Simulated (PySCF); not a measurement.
These 5 structures share the formula C5H4OS. Theory: PBE0-D3(BJ)/def2-SVP geometry optimisation, gas phase in PySCF. One conformer each; no zero-point energy, no entropy. No frequencies were run at this level. Point groups hold within 0.08 Å.

Problem. Rank from lowest to highest electronic energy at this level (kcal/mol).
A. 4H-pyran-4-thione (`S=c1ccocc1`)
B. `[S:1]=[CH:2][c:3]1[cH:4][cH:5][cH:6][o:7]1` with S1–C2–C3–C4 0°
C. `O=c1ccscc1` (4H-thiopyran-4-one)
D. `[O:1]=[CH:2][c:3]1[cH:4][cH:5][s:6][cH:7]1` with O1–C2–C3–C4 179°
E. `[O:1]=[CH:2][c:3]1[cH:4][cH:5][cH:6][s:7]1` with O1–C2–C3–C4 0°

Solution. E (0.0), D (0.7), C (3.8), A (10.9), B (12.5).

As drawn, the lowest has a C=O bond, which the highest lacks; the highest has a C=S bond, which the lowest lacks. Neighbours under 2.5 kcal/mol apart (O=Cc1cccs1 and O=Cc1ccsc1; S=c1ccocc1 and S=Cc1ccco1) can change places with a better method, another conformer or zero-point energy.

```json
{"SMILES": "O=Cc1cccs1", "E (Eh)": "-665.57808", "E rel (kcal/mol)": "0.0", "dipole (D)": "3.25", "point group": "Cs", "A, B, C (MHz)": "5037, 1792, 1322"}
{"SMILES": "O=Cc1ccsc1", "E (Eh)": "-665.57702", "E rel (kcal/mol)": "0.7", "dipole (D)": "3.03", "point group": "Cs", "A, B, C (MHz)": "6018, 1551, 1233"}
{"SMILES": "O=c1ccscc1", "E (Eh)": "-665.57202", "E rel (kcal/mol)": "3.8", "dipole (D)": "3.72", "point group": "C2v", "A, B, C (MHz)": "5035, 1896, 1377"}
{"SMILES": "S=c1ccocc1", "E (Eh)": "-665.56069", "E rel (kcal/mol)": "10.9", "dipole (D)": "4.25", "point group": "C2v", "A, B, C (MHz)": "5965, 1606, 1265"}
{"SMILES": "S=Cc1ccco1", "E (Eh)": "-665.55817", "E rel (kcal/mol)": "12.5", "dipole (D)": "3.57", "point group": "Cs", "A, B, C (MHz)": "7805, 1302, 1116"}
```

Timing: 5 timed runs behind this (PBE0-D3(BJ)/def2-SVP geometry optimisation; inputs of 11 atoms) took 24 to 44 s of wall time each (median 35 s), on one thread of Arm Neoverse V1 (where recorded). Some hosts were shared with other jobs, which can slow a run.
